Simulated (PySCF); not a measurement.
## CH10GeO2Si2

The system: CH10GeO2Si2, a small molecule; neutral, singlet. The structure, one conformer, was relaxed in the gas phase by PBE0-D3(BJ)/def2-SVP. No frequency run checks that it is a minimum.

SMILES: [OH][Ge]([OH])([SiH3])[CH2][SiH3]

Coordinates in Å:
```
Ge1    -0.810   -0.382   -0.172
Si2    -1.583    1.697    0.701
C3      0.897   -1.016    0.505
Si4     2.377   -0.064   -0.172
O5     -2.144   -1.521    0.165
O6     -0.534   -0.328   -1.936
H7     -2.930    2.015    0.139
H8     -0.629    2.784    0.327
H9     -1.671    1.620    2.191
H10     1.004   -2.083    0.247
H11     0.877   -0.944    1.605
H12     2.601   -0.374   -1.612
H13     2.145    1.407   -0.019
H14     3.613   -0.419    0.595
H15    -1.939   -2.421   -0.113
H16    -1.286    0.021   -2.426
```

Shieldings: GIAO PBE0/pcSseg-1. Shifts are against computed references at the same level: C TMS (σ 184.4 ppm), H TMS (σ 31.27 ppm), Si TMS (σ 352.0 ppm). Core levels by delta-SCF with SCAN, pcX-2 on the ionised atom and pcseg-1 elsewhere, spin-free X2C (2p3/2 is the spin-free 2p value less a third of a first-order spin-orbit splitting); from the vacuum level, for chosen atoms.

Question: Give the shieldings and core levels atom by atom.

Answer: 
| atoms | bonded to | σ (ppm) | δ (ppm) | core level (eV) |
| --- | --- | --- | --- | --- |
| Ge1 | 1 C + 2 O + 1 Si | 1225.2 | - | - |
| Si2 | 1 Ge + 3 H | 460.9 | -108.9 | 2p3/2 106.66 |
| C3 | 1 Ge + 1 Si + 2 H | 185.4 | -1.0 | 1s 289.97 |
| Si4 | 1 C + 3 H | 422.2 | -70.2 | 2p3/2 106.57 |
| O5 | 1 Ge + 1 H | 263.6 | - | 1s 537.67 |
| O6 | 1 Ge + 1 H | 264.2 | - | 1s 537.68 |
| H7 H8 H9 | 1 Si | 27.67 | 3.60 | - |
| H10 | 1 C | 30.94 | 0.32 | - |
| H11 | 1 C | 31.21 | 0.06 | - |
| H12 H13 H14 | 1 Si | 27.23 | 4.03 | - |
| H15 | 1 O | 30.26 | 1.01 | - |
| H16 | 1 O | 30.16 | 1.10 | - |

Values are those of this one static structure, with the three H of a rotating XH3 group averaged; atoms that internal rotation interchanges would show their mean in an NMR spectrum.

Question: By CAM-B3LYP/def2-SVPD (TDDFT singlets, Tamm-Dancoff triplets, ionisation by delta-SCF), where does absorption start, and what does vertical ionisation take?

Answer: The lowest singlet lies at 6.73 eV (f 0.035), the strongest of the first 6 at 7.24 eV (f 0.142), the lowest triplet at 6.13 eV; vertical ionisation takes 9.91 eV.

Shieldings and excitations lack spin-orbit coupling, which matters at and next to atoms heavier than Zn.

Time and hardware: 3 timed runs behind this (inputs of 16 atoms) needed 39 s to 6 min of wall time each, on one thread of Arm Neoverse V2. Of these: PBE0/pcSseg-1 NMR shielding, 39 s; TDDFT CAM-B3LYP/def2-SVPD, 6 min. The times give a sense of scale, and aren't a controlled comparison. The hosts were shared with other jobs.
